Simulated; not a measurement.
Isolated molecules relaxed with PBE0-D4/def2-TZVP; ΔE leaves out vibrations. CBS: MP2 limit from def2 TZ/QZ plus the TZ coupled-cluster correction, frozen cores. Functionals use def2-TZVPP. B3LYP here is the variant with VWN-RPA as its local correlation; programs differ in this. def2 core potentials past Kr. For Sn outer-core shells are correlated without core-valence functions, which leaves a few kJ/mol of doubt a bond. One conformer a species, not always the lowest.

`C[C](C)(C)[Sn]([Cl])([Cl])[Cl]` + `O=CCC=O` → `CC(C)(C)C(=O)CC=O` + `[Cl][SnH]([Cl])[Cl]`  (formal exchange of groups at a C–Sn bond)

`C[C](C)(C)[Sn]([Cl])([Cl])[Cl]`:

Z-matrix (Å, degrees):
```
C
C 1 1.520
H 1 1.093 2 112.1
H 1 1.097 2 108.9 3 118.9
H 1 1.093 2 112.1 3 -122.3
C 2 1.520 1 111.6 3 178.3
C 2 1.520 1 111.6 3 -56.0
Sn 2 2.166 1 107.2 3 61.2
H 6 1.093 2 112.1 1 -56.0
H 6 1.093 2 112.1 1 -178.3
H 6 1.097 2 108.9 1 62.9
H 7 1.093 2 112.1 1 56.0
H 7 1.097 2 108.9 1 -62.8
H 7 1.093 2 112.1 1 178.3
Cl 8 2.320 2 112.2 1 179.6
Cl 8 2.320 2 112.2 1 -60.4
Cl 8 2.320 2 112.2 1 59.6
```

`O=CCC=O`:

Cartesian coordinates in Å:
```
O -1.898 -0.628 -0.320
C -0.873 -0.334 -0.868
C 0.192 0.508 -0.211
C 0.707 -0.173 1.040
O 1.869 -0.286 1.301
H -0.645 -0.699 -1.890
H -0.289 1.437 0.117
H 1.023 0.739 -0.876
H -0.086 -0.564 1.708
```

`CC(C)(C)C(=O)CC=O`:

```xyz
21

C     1.065   -1.045    0.415
C    -0.280   -0.341    0.616
C    -0.155    0.726    1.707
C    -1.349   -1.353    1.002
C    -0.670    0.334   -0.692
O    -1.684    0.072   -1.289
C     0.293    1.349   -1.293
C     0.858    0.795   -2.578
O     2.031    0.728   -2.816
H     1.361   -1.532    1.348
H     0.997   -1.815   -0.357
H     1.862   -0.354    0.134
H    -1.097    1.262    1.847
H     0.627    1.456    1.488
H     0.100    0.245    2.654
H    -2.318   -0.871    1.137
H    -1.466   -2.115    0.231
H    -1.071   -1.844    1.937
H    -0.309    2.225   -1.555
H     1.110    1.643   -0.639
H     0.096    0.436   -3.298
```

`[Cl][SnH]([Cl])[Cl]`:

Z-matrix (Å, degrees):
```
Sn
Cl 1 2.300
Cl 1 2.300 2 107.4
Cl 1 2.300 2 107.4 3 115.3
H 1 1.692 2 111.5 3 -122.4
```

```
          level  ΔE (kcal/mol)
       B3LYP-D4            3.5
       BHLYP-D4            1.8
        ωB97M-V            0.7
CCSD/def2-TZVPP            1.6
```

Question: What does CCSD(T)/CBS give? (An estimate is asked.)

Answer: Computed: +3.4 kcal/mol. The listed levels differ from it by 0.1, -1.6, -2.7, -1.8 kcal/mol.

Largest T1 diagnostic among the species: 0.016.

In def2-TZVPP, CCSD(T) changes the Hartree–Fock value by +3.8 kcal/mol (the triples alone add +0.6 kcal/mol) and MP2 changes it by +5.8 kcal/mol. From PBE to PBE0 (25 % exact exchange), in def2-TZVPP and without D4, ΔE moves by −2.0 kcal/mol.

CCSD(T)/CBS has its own doubt, a few kJ/mol and more with outer-core shells, so smaller differences from it don't rank the levels.

Wall times of runs on species here (5 to 21 atoms): PBE0-D4/def2-TZVPP single point (4 runs), 2.2 to 7 s each on 2 to 4 threads, plus one NVIDIA H100 GPU for 2 of the runs; BHLYP-D4/def2-TZVPP single point (4 runs), 2.4 to 11 s each on 2 to 4 threads, plus one NVIDIA H100 GPU for 2 of the runs; B97M-V/def2-TZVPP single point (4 runs), 4.6 to 12 s each on 2 to 4 threads, plus one NVIDIA H100 GPU for 2 of the runs; wB97M-V/def2-TZVPP single point (4 runs), 6.5 to 15 s each on 2 to 4 threads, plus one NVIDIA H100 GPU for 2 of the runs; CCSD(T)/def2-TZVPP single point (4 runs), 31 s to 2.6 min each on 2 to 4 threads, plus one NVIDIA H100 GPU for 2 of the runs; PBE0-D4/def2-TZVP vibrational analysis (2 runs), 54 s to 5.7 min each on 2 to 4 threads. They ran on AMD EPYC 7R13 or Arm Neoverse V2 (where recorded). Some hosts and some GPUs were shared, so the times are rough. The program was a development build.
